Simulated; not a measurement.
Results of a calculation; reference values are marked as such.
Initial-state core-level shifts of the americium ion Am+ when its valence configuration changes from [Rn] 5f7 7s1. Code: a radial shooting solver on a logarithmic mesh with Libxc functionals. Model: Dirac Kohn-Sham, PBE, spin-unpolarised, spherical densities, finite nucleus; open shells are shared between the two j in proportion to 2j + 1; Fermi nuclear charge, rms radius 5.9048 fm. Shifts are changes of the shell-averaged eigenvalues in eV (positive: less bound); the change of the density at the nucleus, which sets a Mossbauer isomer shift, is in e/bohr^3, on a base of 7.883e+06.

[
 {"valence": "5f8", "2p": "+4.559", "3p": "+4.765", "3d": "+4.761", "4p": "+4.757", "density at nucleus": "-290.3"},
 {"valence": "5f7 6d1", "2p": "+0.967", "3p": "+0.945", "3d": "+0.950", "4p": "+0.946", "density at nucleus": "-212.1"},
 {"valence": "5f5 7s1 7p2", "2p": "-15.617", "3p": "-16.266", "3d": "-16.254", "4p": "-16.147", "density at nucleus": "+382.5"},
 {"valence": "5f7 6d0.5 7s0.5", "2p": "+0.507", "3p": "+0.495", "3d": "+0.498", "4p": "+0.496", "density at nucleus": "-109.3"},
 {"valence": "5f6 6d1 7s1", "2p": "-4.592", "3p": "-4.907", "3d": "-4.895", "4p": "-4.870", "density at nucleus": "+130.2"},
 {"valence": "5f6 7s1 7p1", "2p": "-7.376", "3p": "-7.659", "3d": "-7.654", "4p": "-7.622", "density at nucleus": "+170.1"},
 {"valence": "5f6.5 6d0.5 7s1", "2p": "-2.228", "3p": "-2.376", "3d": "-2.370", "4p": "-2.361", "density at nucleus": "+62.3"},
 {"valence": "5f6.5 7s1 7p0.5", "2p": "-3.557", "3p": "-3.687", "3d": "-3.684", "4p": "-3.673", "density at nucleus": "+79.2"},
 {"valence": "5f7.5 6d0.5", "2p": "+2.884", "3p": "+2.987", "3d": "+2.987", "4p": "+2.981", "density at nucleus": "-254.8"}
]

Time and hardware: 10 timed runs behind this took 0.22 to 0.25 s of wall time each (median 0.25 s), on one thread (processor not recorded).
